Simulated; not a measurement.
A set of 12 reactions (hydrogenolysis), with CCSD(T)/CBS values in kJ/mol:

```json
{"reaction": "`CO[SiH2]N[SiH2]Cl` + H₂ → `[SiH3]N[SiH2]Cl` + CH₃OH", "ΔE": "93.6"}
{"reaction": "`C[CH]([AlH2])[SiH2]F` + H₂ → `F[SiH2][CH2][AlH2]` + CH₄", "ΔE": "-75.0"}
{"reaction": "`B[Si](F)(Cl)O[SiH3]` + H₂ → `B[SiH](Cl)O[SiH3]` + H–F", "ΔE": "134.9"}
{"reaction": "`BCC(Cl)Br` + H₂ → `BCCBr` + HCl", "ΔE": "-85.5"}
{"reaction": "`[F][Zn][CH2][SeH]` + H₂ → `[F][ZnH]` + `C[SeH]`", "ΔE": "-33.1"}
{"reaction": "`FC1(F)OC1(F)F` + H₂ → `FC1OC1(F)F` + H–F", "ΔE": "-85.3"}
{"reaction": "`C[SiH2][AlH][CH2]Cl` + H₂ → `[CH3][AlH][SiH2]C` + HCl", "ΔE": "-72.0"}
{"reaction": "`FB1CC1Cl` + H₂ → `FB1CC1` + HCl", "ΔE": "-90.3"}
{"reaction": "`CC[O][In]([CH3])[Cl]` + H₂ → `CC[O][InH][CH3]` + HCl", "ΔE": "116.0"}
{"reaction": "`[SiH3]C=C=C[SiH3]` + H₂ → `C=C=C[SiH3]` + SiH₄", "ΔE": "-5.2"}
{"reaction": "`F[SiH]1C[Se]1` + H₂ → `C1[SiH2][Se]1` + H–F", "ΔE": "109.3"}
{"reaction": "`NCN[SiH2]N` + H₂ → `NCN[SiH3]` + NH₃", "ΔE": "42.9"}
```

Program: an electronic-structure code. Geometries: PBE0-D4/def2-TZVP. ΔE: electronic, gas phase. CCSD(T)/CBS adds triple-zeta CCSD(T) − MP2 to the extrapolated MP2 energy (def2 sets, frozen cores). This one scheme is used for every species. Functionals use def2-TZVPP. B3LYP here is the variant with VWN-RPA as its local correlation; programs differ in this. Elements past krypton have def2 core potentials. For Br, In, Se outer-core shells are correlated without core-valence functions, which leaves a few kJ/mol of doubt a bond. Scalar relativity is left out up to krypton. Each species was taken in one conformer, which may not be the lowest. Close contacts that the SMILES don't draw, and that count in the energies: F···Al 2.07 Å in `C[CH]([AlH2])[SiH2]F`; Cl···Al 2.46 Å in `C[SiH2][AlH][CH2]Cl`.

(1) Give the mean, mean absolute and largest difference (level minus CCSD(T)/CBS, kJ/mol) for: r2SCAN-D4, PBE0-D4, B3LYP-D4, B2PLYP, PBE, r2SCAN, B3LYP, SCS-MP2/def2-TZVPP, CCSD/def2-TZVPP, CCSD(T)/def2-TZVPP, HF/def2-QZVPP, MP2/def2-QZVPP, MP2/CBS(def2), CCSD/CBS(def2). (Best estimate.)

The largest T1 diagnostic in the set is 0.018, for `[F][ZnH]` (customary mark 0.02).

CCSD(T)/CBS is a level of theory with its own doubt, and the functionals carry their triple-zeta basis error, so these figures describe this set and don't rank the functionals.

## Answers

(1) The calculation gave: 
| level | mean | mean absolute | largest |
| --- | --- | --- | --- |
| r2SCAN-D4 | 4.8 | 5.8 | 21.7 |
| PBE0-D4 | -1.9 | 4.3 | 11.7 |
| B3LYP-D4 | 0.7 | 3.9 | 11.5 |
| B2PLYP | -2.9 | 5.4 | -10.6 |
| PBE | -2.7 | 6.6 | 16.0 |
| r2SCAN | 3.5 | 4.9 | 21.3 |
| B3LYP | -7.1 | 9.3 | -17.4 |
| SCS-MP2/def2-TZVPP | -0.6 | 2.0 | -4.0 |
| CCSD/def2-TZVPP | -6.8 | 7.3 | -11.2 |
| CCSD(T)/def2-TZVPP | -2.4 | 3.5 | -7.5 |
| HF/def2-QZVPP | -16.1 | 17.6 | -36.3 |
| MP2/def2-QZVPP | 4.7 | 4.9 | 8.5 |
| MP2/CBS(def2) | 5.5 | 6.2 | 10.1 |
| CCSD/CBS(def2) | -4.4 | 4.4 | -7.2 |

Wall times of runs on species here (2 to 14 atoms): PBE0-D4/def2-TZVPP single point (32 runs), 0.05 to 5.5 s each on 2 to 4 threads, plus one NVIDIA H100 GPU for 3 of the runs; B3LYP-D4/def2-TZVPP single point (32 runs), 0.1 to 8.5 s each on 2 to 4 threads, plus one NVIDIA H100 GPU for 3 of the runs; CCSD(T)/def2-QZVPP single point (7 runs), 0.15 to 87 s each on 2 threads; MP2/def2-QZVPP single point (23 runs), 4.1 to 32 s each on 2 to 4 threads, plus one NVIDIA H100 GPU for 3 of the runs; CCSD(T)/def2-TZVPP single point (30 runs), 0.1 s to 5.9 min each on 2 to 4 threads, plus one NVIDIA H100 GPU for 3 of the runs; PBE0-D4/def2-TZVP vibrational analysis (25 runs), 0.15 s to 3.8 min each on 2 to 4 threads, plus one NVIDIA H100 GPU for one of the runs. They ran on various AMD EPYC, Arm Neoverse and Intel Xeon processors (where recorded). Some hosts and some GPUs were shared with other jobs. The program was a development build.
